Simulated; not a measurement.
C₂H₄INSi, SMILES `I[SiH2]C1=NC1`. The species carries charge 0 and has multiplicity 1. I takes the def2 core potential. All single points use the PBE0-D4/def2-TZVP geometry. It is one conformer, not always the lowest.

```xyz
9

I    -2.920    0.428    0.643
Si   -1.175   -0.676   -0.641
C     0.419    0.158   -0.202
N     1.340    0.834   -0.726
C     1.438    0.577    0.754
H    -1.106   -2.095   -0.228
H    -1.451   -0.530   -2.086
H     1.254    1.426    1.406
H     2.202   -0.122    1.080
```

Task: What is the dipole moment at r2SCAN/def2-TZVPP? (An estimate is asked.)

Result: The calculation gave: 1.63 D, with components (-0.60, -1.32, 0.74) D in this frame, pointing from negative to positive charge.

Task: And with PBE, B3LYP, ωB97M-V? (Estimate.)

Result: the program gave: PBE 1.59 D, B3LYP 1.68 D, ωB97M-V 1.67 D.

Task: Give the Mulliken charges with r2SCAN, B3LYP, PBE in def2-TZVPP. (Best estimate.)

Result: The calculation gave: 
```json
{"atom": "I1", "r2SCAN": "-0.14", "B3LYP": "-0.13", "PBE": "-0.11"}
{"atom": "Si2", "r2SCAN": "0.41", "B3LYP": "0.36", "PBE": "0.29"}
{"atom": "C3", "r2SCAN": "-0.03", "B3LYP": "-0.04", "PBE": "-0.03"}
{"atom": "N4", "r2SCAN": "-0.20", "B3LYP": "-0.16", "PBE": "-0.12"}
{"atom": "C5", "r2SCAN": "-0.06", "B3LYP": "-0.13", "PBE": "-0.15"}
{"atom": "H6", "r2SCAN": "-0.05", "B3LYP": "-0.04", "PBE": "-0.03"}
{"atom": "H7", "r2SCAN": "-0.05", "B3LYP": "-0.04", "PBE": "-0.03"}
{"atom": "H8", "r2SCAN": "0.06", "B3LYP": "0.09", "PBE": "0.08"}
{"atom": "H9", "r2SCAN": "0.06", "B3LYP": "0.09", "PBE": "0.08"}
```

B3LYP here is the variant with VWN-RPA as its local correlation; programs differ in this.

Wall times of runs on this molecule (9 atoms): PBE0-D4/def2-TZVPP single point, 3.7 s; wB97M-V/def2-TZVPP single point, 14 s; PBE0-D4/def2-TZVP relaxation, 36 s. They ran on 4 threads of Arm Neoverse V1. The hosts were shared with other jobs. The program was a development build.
